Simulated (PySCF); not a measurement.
## Effect of structural changes

Computed with quadratic response CAM-B3LYP/aug-cc-pVDZ first hyperpolarisability, Taylor convention, gas phase in PySCF. Geometry: PBE0-D3(BJ)/def2-SVP.

Each molecule in one low-energy conformer. The parent is [C-]#[N+]c1cccn1C.

The calculation is non-relativistic, which matters for the atoms heavier than Zn.

(1) How does the norm of the vector part βᵢ = ⅓ Σⱼ (βᵢⱼⱼ + βⱼᵢⱼ + βⱼⱼᵢ) of the static first hyperpolarisability change along this series?
- [C-]#[N+]c1cccn1C (base)
- [C-]#[N+]c1ccc(Br)n1C (H replaced by Br)
- [C-]#[N+]c1ccc(SC)n1C (H replaced by SCH3)

Results:

(1) 
```tsv
molecule	static β vector norm (au)	static β HRS (au)	S1 (eV)
[C-]#[N+]c1cccn1C	367	180	5.37
[C-]#[N+]c1ccc(Br)n1C	602	265	5.13
[C-]#[N+]c1ccc(SC)n1C	905	399	4.79
```
The norm of the vector part βᵢ = ⅓ Σⱼ (βᵢⱼⱼ + βⱼᵢⱼ + βⱼⱼᵢ) of the static first hyperpolarisability is lowest for [C-]#[N+]c1cccn1C and highest for [C-]#[N+]c1ccc(SC)n1C.

Time and hardware: 3 timed runs behind this (inputs of 14 to 18 atoms) took 60 s to 1.7 min of wall time each, on one thread of Arm Neoverse V2 or Intel Xeon 6975P-C. The hosts were shared with other jobs, which can slow a run.
